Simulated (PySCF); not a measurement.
`C1[C@@H]2[C@@H](B)[C@@H]2[C@H]1F`, C5H8BF

Cartesian coordinates in Å; atom numbers follow the order of the lines, from 1:
```xyz
15

B     2.302   -0.278    0.166
C     0.837   -0.016    0.537
C    -0.193   -0.904   -0.155
C    -1.571   -0.609    0.430
C    -1.405    0.863   -0.004
F    -2.307    1.216   -0.971
C    -0.041    0.516   -0.588
H     2.567   -0.657   -0.954
H     3.197   -0.121    0.962
H     0.591    0.317    1.553
H     0.104   -1.818   -0.674
H    -2.387   -1.054   -0.156
H    -1.720   -0.825    1.500
H    -1.423    1.639    0.781
H     0.369    0.938   -1.508
```

Computed, not measured: PySCF 2.14.0, TDDFT CAM-B3LYP/def2-SVPD circular dichroism and optical rotation, one conformer, gas phase. Geometry: PBE0-D3(BJ)/def2-SVP.

(1) Assign R or S to each stereocentre.

(2) List the lowest 8 singlet excitations with oscillator and rotatory strengths.

Answers

(1) C2 R, C3 R, C5 S, C7 S.

(2) Rotatory strengths R in 10⁻⁴⁰ esu² cm², velocity form and length form (origin at the centre of mass); f in length form.
```
state  E (eV)  λ (nm)       f  R (velocity)  R (length)                                main
    1    5.65     220  0.0002          -0.8        -0.9    HOMO→LUMO 0.79, HOMO−4→LUMO 0.11
    2    6.20     200   0.001          -5.2        -5.2  HOMO−2→LUMO 0.44, HOMO−3→LUMO 0.22
    3    6.64     187   0.006          -6.6        -6.4  HOMO−4→LUMO 0.58, HOMO−2→LUMO 0.14
    4    6.72     184   0.224         +11.0       +10.9                    HOMO−1→LUMO 0.89
    5    7.66     162   0.033          +6.5        +6.2  HOMO−3→LUMO 0.57, HOMO−2→LUMO 0.20
    6    8.08     153   0.010          +2.6        +3.4  HOMO→LUMO+1 0.74, HOMO→LUMO+3 0.15
    7    8.16     152   0.024         +31.7       +32.7  HOMO→LUMO+2 0.56, HOMO−5→LUMO 0.19
    8    8.22     151   0.019         -44.4       -41.4  HOMO−5→LUMO 0.43, HOMO→LUMO+2 0.23
```

Among the states computed, the strongest CD band (largest |R|) is state 8. The largest dissymmetry factor in size, g = 4R/(D+G), with D and G the electric and magnetic dipole strengths, is -0.097 for state 1 (velocity form, f = 7e-05), among bands with |R| over 0.5. The mirror image has the same energies and oscillator strengths and all R with the opposite sign.

Timing: the PySCF run behind this (15 atoms in its input) needed 74 s (wall time) on one thread of Arm Neoverse V1, with a peak memory of 0.92 GiB. The host was shared, so the time is rough.
